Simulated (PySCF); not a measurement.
Predicted microwave data (PBE0/def2-SVPD in PySCF (dipole) on a GFN2-xTB geometry, gas phase) for one isomer of C5H8O2S:

```
Rotational constants : A = 2318, B = 1560, C = 1227 MHz
Dipole components    : |μa| = 3.35 D, |μb| = 3.21 D, |μc| = 0.43 D
Inertial defect      : -130.05 u·Å²
κ                    : -0.39
```

Task: Which structure is it? (One computed conformer of each.)
A. `[CH3:1][O:2][C:3]1=[CH:4][CH2:5][CH2:6][S@@:7]1=[O:8]` with C1–O2–C3–C4 172°, C3–C4–C5–C6 17°, C4–C5–C6–S7 -25°, C5–C6–S7–O8 130°, O2–C3–S7–C6 171°
B. `[CH2:1]=[CH:2][S:3][CH2:4][O:5][C:6]([CH3:7])=[O:8]` with C1–C2–S3–C4 -10°, C2–S3–C4–O5 71°, S3–C4–O5–C6 96°, C4–O5–C6–C7 -179°
C. `[CH:1]#[C:2][CH2:3][S:4](=[O:5])(=[O:6])[CH2:7][CH3:8]` with C2–C3–S4–O5 72°, C3–S4–C7–C8 -61°
D. `[CH3:1][S:2](=[O:3])(=[O:4])[CH2:5][CH:6]1[CH:7]=[CH:8]1` with C1–S2–C5–C6 -56°, S2–C5–C6–C7 -55°

Result: C. It is C#CCS(=O)(=O)CC, an asymmetric top, point group C1. The candidates at the same level (rigid rotor, commonest isotopes):

| SMILES | A (MHz) | B (MHz) | C (MHz) | μa (D) | μb (D) | μc (D) | Δ (u·Å²) | point group | rotor |
| --- | --- | --- | --- | --- | --- | --- | --- | --- | --- |
| C#CCS(=O)(=O)CC | 2318 | 1560 | 1227 | 3.35 | 3.21 | 0.43 | -130.05 | C1 | asymmetric top |
| C=CSCOC(C)=O | 3186 | 1017 | 852.1 | 0.31 | 2.54 | 0.76 | -62.55 | C1 | asymmetric top |
| CS(=O)(=O)CC1C=C1 | 3542 | 1233 | 1218 | 3.34 | 0.24 | 3.45 | -137.81 | C1 | near-prolate asymmetric top |
| COC1=CCC[S@@]1=O | 2706 | 1715 | 1131 | 1.62 | 1.95 | 1.11 | -34.58 | C1 | asymmetric top |

`CS(=O)(=O)CC1C=C1` has A 53 % too high; `C=CSCOC(C)=O` has A 37 % too high; `COC1=CCC[S@@]1=O` has A 17 % too high. No structure here is proved a minimum.

Time and hardware: 4 timed runs behind this (TDDFT PBE0/def2-SVPD; inputs of 16 atoms) took 34 s to 2.2 min of wall time each, on one thread of Arm Neoverse N1 or Arm Neoverse V2 (where recorded). Some hosts were shared with other jobs.
